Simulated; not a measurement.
Th XII, 79 electrons, occupied as [Xe] 4f14 5d10 5f1 (not the ground configuration). Calculated with a radial shooting solver on a logarithmic mesh with Libxc functionals: scalar-relativistic Kohn-Sham, SCAN, spin-polarised, spherical densities, finite nucleus; open shells are filled with parallel spins first (spin-orbit coupling, left out, can overturn this in heavy ions); meta-GGA in the generalised Kohn-Sham scheme; Fermi nuclear charge, rms radius 5.7848 fm.

Unscreened Slater integrals over Kohn-Sham orbitals (cm^-1). They are taken over the spin-up orbitals.

integral,value
"F0(5f,5f)",165930
"F2(5f,5f)",86674
"F4(5f,5f)",57931
"F6(5f,5f)",43003
"F0(5f,5d)",186030
"F2(5f,5d)",92497
"F4(5f,5d)",60663
"G1(5f,5d)",111050
"G3(5f,5d)",69371
"G5(5f,5d)",49787
"F0(5f,5p)",194300
"F2(5f,5p)",89053
"G2(5f,5p)",72762
"G4(5f,5p)",49773
"F0(5f,5s)",199240
"G3(5f,5s)",47605
"F0(5d,5d)",218070
"F2(5d,5d)",116510
"F4(5d,5d)",79632
"F0(5d,5p)",233010
"F2(5d,5p)",122670
"G1(5d,5p)",152930
"G3(5d,5p)",96735
"F0(5d,5s)",242550
"G2(5d,5s)",107760
"F0(5p,5p)",252600
"F2(5p,5p)",136910
"F0(5p,5s)",265800
"G1(5p,5s)",177380
"F0(5s,5s)",282320

Derived for the open shells (J is the average intra-shell exchange parameter used in DFT+U). 5f: F4/F2 = 0.668, F6/F2 = 0.496, J = (286 F2 + 195 F4 + 250 F6)/6435 = 7278 cm^-1.

Cost: the calculation behind this took 0.38 s on one thread (processor not recorded).
